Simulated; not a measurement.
The numbers below are computed, except where a source is named.
Re41+, configuration [Ar] 3d8 4s2 4p4 4f2 (not the ground configuration).

Level of theory: scalar-relativistic Kohn-Sham, B86b exchange with PBE correlation, spin-polarised, spherical densities, finite nucleus; open shells are filled with parallel spins first (spin-orbit coupling, left out, can overturn this in heavy ions); Fermi nuclear charge, rms radius 5.3698 fm (a radial shooting solver on a logarithmic mesh with Libxc functionals).

Energy parts (eV):
| part | energy |
|---|---|
| total | -420639.74 |
| kinetic | 468075.76 |
| electron-nucleus | -968473.91 |
| Hartree | 86595.51 |
| exchange-correlation | -6837.11 |

Orbitals (lengths in bohr, moments of r in powers of bohr; <r^-3> diverges for s and p1/2; r(max) is where P^2 peaks):
orbital,occ.,eigenvalue (eV),<r^-3>,r(max),<r^2>,<1/r>
1s up,1,-73724.35,-,0.01124,0.0004480,88.72
1s down,1,-73722.21,-,0.01124,0.0004480,88.72
2s up,1,-14488.81,-,0.06447,0.006848,20.80
2s down,1,-14479.16,-,0.06446,0.006842,20.81
2p up,3,-12914.58,20870,0.05298,0.005677,18.78
2p down,3,-12906.03,20890,0.05296,0.005672,18.79
3s up,1,-4802.229,-,0.1798,0.04267,7.887
3s down,1,-4787.431,-,0.1798,0.04266,7.883
3p up,3,-4336.019,4949,0.1775,0.04294,7.288
3p down,3,-4320.957,4943,0.1776,0.04293,7.285
3d up,5,-3835.043,638.6,0.1435,0.03483,6.888
3d down,3,-3818.703,638.8,0.1436,0.03484,6.888
4s up,1,-2239.097,-,0.3823,0.1694,3.815
4s down,1,-2222.058,-,0.3826,0.1701,3.806
4p up,3,-2063.438,1617,0.3925,0.1795,3.573
4p down,1,-2046.774,1607,0.3929,0.1804,3.562
4f up,2,-1670.172,51.28,0.3169,0.1483,3.154
4f down,0,-1653.840,51.17,0.3165,0.1490,3.150

The highest occupied level is 4f up at -1670.2 eV. The electron density at the nucleus is 1.654e+06 e/bohr^3 (large components only). The density falls to 0.001 e/bohr^3 at r = 1.02 bohr.

Timing: the run behind this took 0.19 s on one thread (processor not recorded).
